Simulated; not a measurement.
Calculated with an electronic-structure code (gas phase, PBE0-D4/def2-TZVP geometries, no zero-point term in ΔE). CCSD(T)/CBS is the MP2 limit (def2-TZVPP, def2-QZVPP) plus CCSD(T) − MP2 in def2-TZVPP, frozen cores. Functionals use def2-TZVPP. B3LYP here is the variant with VWN-RPA as its local correlation; programs differ in this. For Ga, Se outer-core shells are correlated without core-valence functions, which leaves a few kJ/mol of doubt a bond. Scalar relativity is left out up to krypton. Each species was taken in one conformer, which may not be the lowest.

`F[BH][GaH][F]` + `C[Si](C)(F)[SeH]` → `[F][GaH][SeH]` + `C[Si](C)(F)BF`  (redistribution)

```tsv
level	ΔE (kJ/mol)	difference from CCSD(T)/CBS
r2SCAN-D4	-30.1	-2.6
PBE0-D4	-29.2	-1.7
PBE	-29.9	-2.4
PBE0	-31.1	-3.6
B3LYP	-32.3	-4.8
HF/def2-TZVPP	-38.7	-11.2
CCSD/def2-TZVPP	-32.0	-4.5
HF/def2-QZVPP	-38.3	-10.8
SCS-MP2/def2-QZVPP	-27.9	-0.4
MP2/CBS(def2)	-24.3	3.2
CCSD(T)/CBS	-27.5	0
```

Largest T1 diagnostic among the species: 0.015.

The D4 term adds +3.8 kJ/mol with B3LYP and +1.9 kJ/mol with PBE0; it sums over pairs of atoms, weighted by their polarisabilities, and B3LYP, whose exchange is more repulsive, gets the larger term. In def2-TZVPP, CCSD(T) changes the Hartree–Fock value by +7.2 kJ/mol (the triples alone add +0.5 kJ/mol) and MP2 changes it by +10.4 kJ/mol.

CCSD(T)/CBS has its own doubt, a few kJ/mol and more with outer-core shells, so smaller differences from it don't rank the levels.

Wall-clock times of runs on species here (5 to 13 atoms): PBE0-D4/def2-TZVPP single point (4 runs), 2.1 to 3.3 s each on 2 threads, plus one NVIDIA H100 GPU for 2 of the runs; PBE0-D4/def2-TZVP vibrational analysis (3 runs), 61 s to 2.4 min each on 2 threads, plus one NVIDIA H100 GPU for one of the runs. They ran on AMD EPYC 7R13 or Arm Neoverse V1 (where recorded). Some hosts and some GPUs were shared, and the program was a development build.
